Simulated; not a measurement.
Gas-phase electronic energies from the program, PBE0-D4/def2-TZVP geometries. CCSD(T)/CBS is the MP2 limit (def2-TZVPP, def2-QZVPP) plus CCSD(T) − MP2 in def2-TZVPP, frozen cores. This one scheme is used for every species. DFT in def2-TZVPP. B3LYP here is the variant with VWN-RPA as its local correlation; programs differ in this. For Ga, Ge outer-core shells are correlated without core-valence functions, which leaves a few kJ/mol of doubt a bond. Scalar relativity is left out up to krypton. Each species was taken in one conformer, which may not be the lowest.

`[CH3][GaH][GeH2][C]#N` + NH₃ → `N#[C][GeH3]` + `[CH3][GaH][NH2]`  (formal exchange of groups at a Ge–Ga bond)

Problem. Is it downhill or uphill in electronic energy at CCSD(T)/CBS, and by how much? (Best estimate.)

Solution. Computed: Downhill: ΔE = -2.0 kcal/mol.

Problem. What do these levels give: PBE-D4, PBE0-D4, B3LYP-D4, ωB97X-V, ωB97M-V, B2PLYP, PBE, r2SCAN, HF/def2-QZVPP, MP2/def2-QZVPP, HF/CBS(def2), MP2/CBS(def2)? (Best estimate.)

Solution. The program gave: PBE-D4 1.1, PBE0-D4 0.9, B3LYP-D4 -0.3, ωB97X-V -2.1, ωB97M-V -1.3, B2PLYP -2.3, PBE 0.4, r2SCAN -1.3, HF/def2-QZVPP -3.9, MP2/def2-QZVPP -2.6, HF/CBS(def2) -4.0, MP2/CBS(def2) -2.5 kcal/mol.

Largest T1 diagnostic among the species: 0.013.

In def2-TZVPP, CCSD(T) changes the Hartree–Fock value by +1.5 kcal/mol (the triples alone add +0.1 kcal/mol) and MP2 changes it by +1.1 kcal/mol. The D4 term adds +1.1 kcal/mol with B3LYP and +0.7 kcal/mol with PBE0; it sums over pairs of atoms, weighted by their polarisabilities, and B3LYP, whose exchange is more repulsive, gets the larger term.

Wall times of runs on species here (4 to 11 atoms): PBE0-D4/def2-TZVPP single point (4 runs), 0.46 to 3.4 s each on 2 to 4 threads, plus one NVIDIA H100 GPU for one of the runs; PBE0-D4/def2-TZVP vibrational analysis (3 runs), 7.5 s to 2.1 min each on 2 to 4 threads. They ran on AMD EPYC 7R13 or Arm Neoverse V1 (where recorded). Some hosts and some GPUs were shared, and the program was a development build.
